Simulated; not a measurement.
One start relaxed at several levels (unnamed code in def2-TZVP; correlated levels with the program's default frozen cores; r2SCANh unrestricted, CAM-B3LYP unrestricted, MP2 restricted, CCSD(T) restricted): H2OSi, multiplicity 1.

```xyz
4

Si    -0.0237     0.0280    -0.0030
O      1.3800    -0.5771     0.1766
H     -0.1785     1.2835    -0.7089
H     -1.1777    -0.7344     0.5353
```
Charge 0, spin multiplicity 1.

MP2 started from a stationary point reached with r2SCANh/def2-TZVP; CCSD(T) started from a stationary point reached with r2SCANh/def2-TZVP. Bonds are judged by distance (1.2 times the sum of covalent radii, 1.32 for bridging hydrogen, 1.5 where pieces are held stiffly; atoms across a flat four-ring of two O, N, S or halogen bridges, and doubly bridged s-block atoms, are not joined).

```json
[
 {"level": "r2SCANh", "first stationary point": "minimum", "lowering from it (kcal/mol)": "0.0", "final structure": "same bonds", "point group": "C2v", "O–Si bonds (Å)": "1.516", "Si–H bonds (Å)": "1.483", "lowest mode (cm⁻¹)": "689", "rough cost (core-s, shared machine)": "40"},
 {"level": "CAM-B3LYP", "first stationary point": "minimum", "lowering from it (kcal/mol)": "0.0", "final structure": "same bonds", "point group": "C2v", "O–Si bonds (Å)": "1.511", "Si–H bonds (Å)": "1.477", "lowest mode (cm⁻¹)": "700", "rough cost (core-s, shared machine)": "40"},
 {"level": "MP2", "first stationary point": "minimum", "lowering from it (kcal/mol)": "0.0", "final structure": "same bonds", "point group": "C2v", "O–Si bonds (Å)": "1.531", "Si–H bonds (Å)": "1.476", "lowest mode (cm⁻¹)": "692", "rough cost (core-s, shared machine)": "20 (from a pre-relaxed start)"},
 {"level": "CCSD(T)", "first stationary point": "minimum", "lowering from it (kcal/mol)": "0.0", "final structure": "same bonds", "point group": "C2v", "O–Si bonds (Å)": "?", "Si–H bonds (Å)": "?", "lowest mode (cm⁻¹)": "689", "rough cost (core-s, shared machine)": "100 (from a pre-relaxed start)"}
]
```

Problem. Estimate the withheld CCSD(T) entries.

Solution. 
- CCSD(T), O–Si bonds (Å): 1.526
- CCSD(T), Si–H bonds (Å): 1.480

No other multiplicity that converged ends lower.
r2SCANh, CAM-B3LYP: At the end point <S²> = 0.00.
CCSD(T): The T1 diagnostic is 0.022, a warning sign for a single-reference method.
